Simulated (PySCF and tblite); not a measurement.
Values are calculated unless marked as measured or tabulated.
C6H8O2, numbered as in [CH3:1][O:2][C@H:3]1[CH:4]=[CH:5][C:6](=[O:7])[CH2:8]1. Conformers came from 90 starts (ETKDG and KDG, MMFF94s, GFN2-xTB); geometries are PBE0-D3(BJ)/def2-SVP. Energies: CAM-B3LYP-D3(BJ)/def2-TZVP (IEF-PCM, chloroform), with GFN2-xTB thermal terms (modes under about 100 cm⁻¹ blended into free rotors). Symmetry numbers and mirror images are counted. Conformers within 3 kcal/mol (GFN2-xTB free energy) were kept, 8 at most. GIAO shieldings: WP04/pcSseg-1 (IEF-PCM, chloroform). Shifts are against TMS (¹H), TMS (¹³C) at the same level. Codes: tblite and PySCF.

Torsions listed: C1–O2–C3–C8. The 5-ring runs over atoms 3–4–5–6–8.

| conformer | shape | point group | mirror pair | ΔE(DFT) | Δ(G−E) at 298.15 K | δ H4 (ppm) |
| --- | --- | --- | --- | --- | --- | --- |
| 1 | 5-ring flat; -74° | C1 | no | 0.00 | 0.00 | 7.58 |
| 2 | 5-ring envelope (ring torsions -2, -6, 11, -12, 9°); -165° | C1 | no | 0.51 | -0.11 | 7.90 |

Energies in kcal/mol; the thermal term leaves out symmetry numbers and mirror images.

Problem. Work out the weights at 298.15 K and the ¹H shift of H4 under fast exchange.

Solution. RT = 0.592 kcal/mol. Each conformer gets RT ln(σ/g), with σ the rotational symmetry number and g = 2 for a mirror pair: 1: σ = 1, g = 1, G = 0.00 + 0.00 + 0.00 = 0.00, 0.00 above the lowest, exp(−ΔG/RT) = 1.000; 2: σ = 1, g = 1, G = 0.51 − 0.11 + 0.00 = 0.39, 0.39 above the lowest, exp(−ΔG/RT) = 0.515. The sum is 1.515, so the weights are 66.0, 34.0 %. The averaged shift is 7.69 ppm. At 298.15 K the leading conformer alone gives 7.58 ppm and bare DFT energies give 7.67 ppm.

Timing: the run behind this (16 atoms in its input) took 5.2 min (wall time) on one thread of Intel Xeon at 2.7 GHz. The host was shared with other jobs.
